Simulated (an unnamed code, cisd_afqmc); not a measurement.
System: SF$_{4}$, charge 0, singlet. SF4 (SMILES FS(F)(F)F).
B3LYP-D3(BJ)/def2-TZVP minimum from the unnamed code:
```xyz
5

F      0.5819     1.5844    -0.0193
S     -0.2940     0.1727    -0.1656
F     -1.0147    -1.3301    -0.2245
F     -0.0185    -0.0852     1.3537
F      0.9739    -0.4761    -0.8154
```

Atomisation energy term by term, kcal/mol (programs: unnamed code, cisd_afqmc). UHF or UKS for unpaired electrons; spin-orbit terms are left out. Correlated methods leave the cores frozen. Rows without X2C or -DK are non-relativistic. The Monte Carlo rows (phaseless AFQMC, CISD trial, step 0.005/hartree) carry one-sigma bars that omit the constraint's bias. Outlying blocks are dropped, and bars are widened where a walk drifts. Over all cases where full CI ran beside it in this data, AFQMC minus full CI had a median of +0.1 mEh and passed +0.4 mEh in a tenth of the cases. CBS(X,Y): correlation extrapolated as X^-3, Hartree-Fock from the larger set (Q,5: extrapolated as (X+1)exp(-9√X)). A bracket is a step between two methods taken in the basis named. 'core' is core correlation in cc-pwCVTZ (1s frozen past Ne), 'X2C' scalar relativity in cc-pVTZ-DK, both at CCSD(T).

```
term                                                basis  kcal/mol
-----------------------  --------------------------------  --------
Hartree-Fock                 CBS(cc-pV(Q+d)Z,cc-pV(5+d)Z)    153.65
CCSD correlation             CBS(cc-pV(Q+d)Z,cc-pV(5+d)Z)    161.63
(T)                          CBS(cc-pV(Q+d)Z,cc-pV(5+d)Z)     17.63
CCSDT(Q) - CCSD(T)                            cc-pV(D+d)Z      1.47
core correlation                                cc-pwCVTZ      0.53
scalar relativity                         X2C, cc-pVTZ-DK     -0.91
minus zero-point energy  B3LYP-D3(BJ)/def2-TZVP, harmonic     -7.11
sum: D0                                                       326.9
```

The step beyond CCSD(T) by other levels: AFQMC/CISD in cc-pV(T+d)Z 1.45 ± 0.28 kcal/mol.
